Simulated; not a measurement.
Values are calculated unless marked as measured or tabulated.
Initial-state core-level shifts of neutral dubnium when its valence configuration changes from [Rn] 5f14 6d3 7s2. Code: a radial shooting solver on a logarithmic mesh with Libxc functionals. Model: scalar-relativistic Kohn-Sham, r2SCAN, spin-unpolarised, spherical densities, finite nucleus; meta-GGA in the generalised Kohn-Sham scheme; Fermi nuclear charge, rms radius 5.96 fm (estimated from 0.836 A^(1/3) + 0.57 fm). Shifts are changes of the shell-averaged eigenvalues in eV (positive: less bound); the change of the density at the nucleus, which sets a Mossbauer isomer shift, is in e/bohr^3, on a base of 2.136e+07.

valence	4d	5p	5d	6p	density at nucleus
5f13 6d4 7s2	-7.310	-6.785	-6.369	-2.746	+441
5f13 6d3 7s2 7p1	-10.776	-10.252	-9.847	-6.023	+587
5f14 6d2 7s2 7p1	-3.216	-3.223	-3.237	-3.068	+129
5f14 6d1 7s2 7p2	-6.551	-6.560	-6.591	-6.162	+271
5f14 6d3 7s1.5 7p0.5	-1.020	-1.021	-1.018	-1.017	-275
5f14 6d3.5 7s1.5	+0.491	+0.494	+0.504	+0.444	-321
5f14 6d4 7s1	+0.931	+0.937	+0.956	+0.842	-630
5f13.5 6d3 7s2 7p0.5	-5.300	-5.054	-4.858	-2.986	+289
5f13.5 6d3.5 7s2	-3.630	-3.382	-3.180	-1.390	+220

Cost: 10 timed runs behind this took 0.16 to 0.18 s of wall time each (median 0.17 s), on one thread (processor not recorded).
